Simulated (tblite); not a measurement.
H8Al2N2, singlet, at a GFN2-xTB geometry (such geometries of metal compounds can be far from the true shape); GFN1-xTB in tblite 0.6.0.

Here is a job for tblite.
```
$ tblite run mol.xyz --method gfn1 --charge 0 --spin 0 --guess eeq --json tblite.json --no-restart

# file mol.xyz
12

Al     1.39949262    -0.05426452    -0.08274767
Al    -1.40111395     0.05296653    -0.04945354
N      0.05337804     1.37265643     0.06906683
H      0.07660763     2.17480882    -0.56043430
H      0.07974619     1.76790285     1.01410143
H      2.23319363    -0.07263054     1.22511740
H      2.02818604    -0.09276494    -1.49292128
N     -0.05133783    -1.37102310     0.09728935
H     -0.08980404    -2.18537348    -0.51558383
H     -0.05442858    -1.74763430     1.05026356
H     -2.20249696     0.09720542     1.27784972
H     -2.06420809     0.06392672    -1.44427014
```

It wrote (shortened):

```
xTB calculator
 | screened Coulomb repulsion
 | Coulomb electrostatics
 |  * isotropic Klopman-Ohno-Mataga-Nishimoto electrostatics
 |  * onsite third-order electrostatics
 | DFT-D3(BJ) dispersion correction

halogen bonding energy    0.0000000000000E+00 Eh
repulsion energy          9.7641703371506E-02 Eh
dispersion energy        -4.0443970722994E-03 Eh
number of electrons       2.4000000000000E+01 e
integral cutoff           4.0000000000000E+01 bohr

------------------------------------------------------------
  cycle        total energy    energy error   density error
------------------------------------------------------------
      1     -13.33220287649  -1.3425800E+01   3.7889063E-01
      2     -13.36682166575  -3.4618789E-02   2.2519642E-01
      3     -13.36762341875  -8.0175301E-04   4.3519189E-02
      4     -13.36813564399  -5.1222524E-04   7.2861893E-03
      5     -13.36814544051  -9.7965167E-06   8.3025027E-04
      6     -13.36814594248  -5.0197292E-07   5.9150285E-05
      7     -13.36814594798  -5.5033009E-09   2.9500805E-06
------------------------------------------------------------

electronic energy        -1.3461743254281E+01 Eh
total energy             -1.3368145947982E+01 Eh

Post processing:
 | Mayer-Wiberg bond orders

[Info] JSON dump of results written to 'tblite.json'
```
